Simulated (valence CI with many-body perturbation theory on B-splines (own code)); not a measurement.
**Db XXV: E2, M1 decay**

Level of theory: configuration interaction combined with many-body perturbation theory (CI+MBPT): three valence electrons over a frozen Dirac-Fock core [Xe] 4f14 5d10, radial functions for each j: 7 s, 7 p, 7 d, 7 f, 4 g, 2 h, with the one-electron correlation potential Σ1, the two-electron term Σ2, the three-electron term Σ3, Breit, model QED; selected CI, second order for the rest, scaled by the run's own slope (own B-spline code, finite nucleus).

No measured levels were compared; by estimate terms of the open shell hold to a few per cent of their energy, and close levels can change places; configurations with another count of f electrons can be misplaced by thousands of cm⁻¹. Excitations out of the core, of the other parity, are not computed and may begin above about 134 eV (a cautious bound); beyond it only levels of the ground parity were kept, without lifetimes. The start configuration was taken from a lighter ion of the sequence.

Lines 1 to 50 of 54 in falling wavelength, among levels below 1084200 cm⁻¹, chosen from the decays that carry over 1 % of a level's rate. Wavelengths and rates use the calculated energies, so an error of 2000 cm⁻¹ moves a line at 9766 Å by 20 % and its rate by three times that or more. Electric multipoles are in the length gauge, E1 and E2 with the static RPA response of the core. S is in atomic units (e²a₀⁴ for E2 and M2, e²a₀⁶ for E3), for M1 in squared Bohr magnetons. Weak lines are less certain than strong ones. Lines between different terms over intervals too small for the method are left out, as are lines whose strength nearly cancels.

Levels are named by their leading jj configuration (3d3/2^4 stands for four electrons in 3d with j = 3/2), which in mixed levels can hold well under half, so a name can repeat and another be missing. Letters in brackets count levels of one name in rising energy.

```csv
λ vac (Å),Upper,Lower,Type,A (s⁻¹),S (a.u.)
12360,(5f5/2^2 6s) J=9/2,(5f5/2^2 6s) J=7/2,M1,1.34e+01,9.41e+00
9766,(5f5/2 5f7/2 6s) J=11/2 [b],(5f5/2 5f7/2 6s) J=13/2,M1,6.23e+00,2.58e+00
5320,(5f5/2^2 5f7/2) J=13/2,(5f5/2^2 5f7/2) J=11/2 [a],M1,1.61e+02,1.26e+01
5152,(5f5/2 5f7/2 6s) J=1/2,(5f5/2 5f7/2 6s) J=3/2 [a],M1,6.32e+01,6.41e-01
5076,(5f5/2 5f7/2 6s) J=11/2 [b],(5f5/2 5f7/2 6s) J=9/2 [b],M1,2.50e+01,1.46e+00
4710,(5f7/2^2 6s) J=13/2,(5f5/2 5f7/2 6s) J=11/2 [b],M1,3.06e+01,1.66e+00
4566,(5f5/2 5f7/2 6s) J=13/2,(5f5/2 5f7/2 6s) J=11/2 [a],M1,2.14e+02,1.06e+01
4216,(5f5/2 5f7/2^2) J=17/2,(5f5/2 5f7/2^2) J=15/2,M1,8.36e+01,4.18e+00
3692,(5f5/2 5f7/2 6s) J=7/2 [a],(5f5/2^2 6s) J=5/2,M1,4.17e+02,6.22e+00
3483,(5f5/2 5f7/2 6s) J=11/2 [b],(5f5/2 5f7/2 6s) J=9/2 [a],M1,5.32e+01,1.00e+00
3441,(5f7/2^2 6s) J=11/2,(5f5/2 5f7/2 6s) J=11/2 [b],M1,1.66e+02,3.01e+00
3408,(5f5/2 5f7/2^2) J=15/2,(5f5/2^2 5f7/2) J=15/2,M1,4.08e+02,9.59e+00
3177,(5f7/2^2 6s) J=13/2,(5f5/2 5f7/2 6s) J=13/2,M1,2.10e+02,3.50e+00
3039,(5f5/2^2 6s) J=1/2,(5f5/2^2 6s) J=5/2,E2,3.71e-01,1.72e-01
2961,(5f5/2 5f7/2 6s) J=11/2 [a],(5f5/2^2 6s) J=9/2,M1,1.11e+03,1.28e+01
2876,(5f5/2^2 5f7/2) J=11/2 [a],(5f5/2^3) J=9/2,M1,1.36e+03,1.44e+01
2658,(5f7/2^3) J=15/2,(5f5/2 5f7/2^2) J=15/2,M1,6.75e+02,7.52e+00
2641,(5f5/2 5f7/2 6s) J=1/2,(5f5/2^2 6s) J=1/2,M1,3.81e+02,5.20e-01
2555,(5f5/2^2 6s) J=1/2,(5f5/2^2 6s) J=3/2,M1,3.42e+00,4.23e-03
2555,(5f5/2^2 6s) J=1/2,(5f5/2^2 6s) J=3/2,E2,7.38e-01,1.43e-01
2420,(5f5/2 5f7/2^2) J=15/2,(5f5/2^2 5f7/2) J=13/2,M1,6.58e+02,5.53e+00
2375,(5f7/2 6s^2) J=7/2,(5f5/2 6s^2) J=5/2,M1,8.65e+02,3.43e+00
2362,(5f5/2 5f7/2 6s) J=5/2 [a],(5f5/2^2 6s) J=3/2,M1,8.29e+02,2.43e+00
2208,(5f5/2 5f7/2 6s) J=9/2 [a],(5f5/2^2 6s) J=7/2,M1,9.25e+02,3.69e+00
2164,(5f5/2 5f7/2 6s) J=9/2 [b],(5f5/2^2 6s) J=9/2,M1,3.62e+02,1.36e+00
2116,(5f5/2 5f7/2^2) J=13/2 [a],(5f5/2^2 5f7/2) J=11/2 [a],M1,2.09e+03,1.03e+01
2081,(5f5/2^2 5f7/2) J=9/2 [a],(5f5/2^3) J=9/2,M1,9.49e+02,3.17e+00
2051,(5f7/2^2 6s) J=11/2,(5f5/2 5f7/2 6s) J=9/2 [b],M1,6.01e+02,2.30e+00
1981,(5f7/2^3) J=15/2,(5f5/2 5f7/2^2) J=13/2 [a],M1,1.78e+03,8.23e+00
1942,(5f5/2 5f7/2 6s) J=5/2 [b],(5f5/2^2 6s) J=5/2,M1,7.35e+02,1.20e+00
1885,(5f5/2 5f7/2^2) J=17/2,(5f5/2^2 5f7/2) J=15/2,M1,5.73e+02,2.56e+00
1874,(5f7/2^2 6s) J=13/2,(5f5/2 5f7/2 6s) J=11/2 [a],M1,1.14e+03,3.88e+00
1841,(5f5/2 5f7/2 6s) J=9/2 [b],(5f5/2^2 6s) J=7/2,M1,5.71e+02,1.32e+00
1731,(5f7/2^2 6s) J=11/2,(5f5/2 5f7/2 6s) J=9/2 [a],M1,1.00e+03,2.31e+00
1634,(5f7/2^2 6s) J=11/2,(5f5/2 5f7/2 6s) J=11/2 [a],M1,8.48e+01,1.65e-01
1517,(5f5/2 5f7/2 6s) J=11/2 [b],(5f5/2^2 6s) J=9/2,M1,3.68e+01,5.71e-02
1442,(5f7/2^2 6s) J=1/2,(5f5/2 5f7/2 6s) J=1/2,M1,1.41e+03,3.13e-01
1299,(5f5/2 5f7/2 6s) J=1/2,(5f5/2^2 6s) J=3/2,M1,1.55e+02,2.52e-02
1264,(5f7/2^2 6s) J=1/2,(5f5/2 5f7/2 6s) J=3/2 [b],M1,1.98e+03,2.96e-01
1127,(5f7/2^2 6s) J=1/2,(5f5/2 5f7/2 6s) J=3/2 [a],M1,1.49e+03,1.58e-01
1053,(5f7/2^2 6s) J=11/2,(5f5/2^2 6s) J=9/2,M1,3.17e+01,1.65e-02
254.7,(5f7/2 6s 6p3/2) J=11/2,(5f7/2 6s 6p1/2) J=9/2,M1,5.45e+05,4.00e+00
249.2,(5f5/2 6s 6p3/2) J=1/2,(5f5/2 6s 6p1/2) J=3/2,M1,5.46e+05,6.27e-01
246.2,(5f5/2 6s 6p3/2) J=9/2,(5f5/2 6s 6p1/2) J=7/2,M1,5.15e+05,2.85e+00
242.0,(5f7/2 6s 6p3/2) J=11/2,(5f7/2 6s 6p1/2) J=7/2 [a],E2,1.67e+05,1.48e+00
233.8,(5f5/2 6s 6p3/2) J=1/2,(5f5/2 6s 6p1/2) J=5/2 [a],E2,2.32e+05,2.90e-01
162.2,(5f5/2 6s 6p3/2) J=1/2,(5f5/2 5f7/2 6s) J=3/2 [a],E2,6.71e+05,1.35e-01
160.5,(5f5/2 6s 6p3/2) J=9/2,(5f5/2 5f7/2 6s) J=13/2,E2,8.36e+05,7.95e-01
160.1,(5f7/2 6s 6p3/2) J=11/2,(5f7/2^2 6s) J=13/2,E2,2.48e+05,2.79e-01
158.3,(5f5/2 6s 6p3/2) J=1/2,(5f5/2 5f7/2 6s) J=5/2 [a],E2,3.31e+05,5.88e-02
```

Time and hardware: the run behind this took 1.8 min (wall time) on one thread of Intel Xeon at 2.3 GHz. The host was shared with other jobs, which can slow a run.
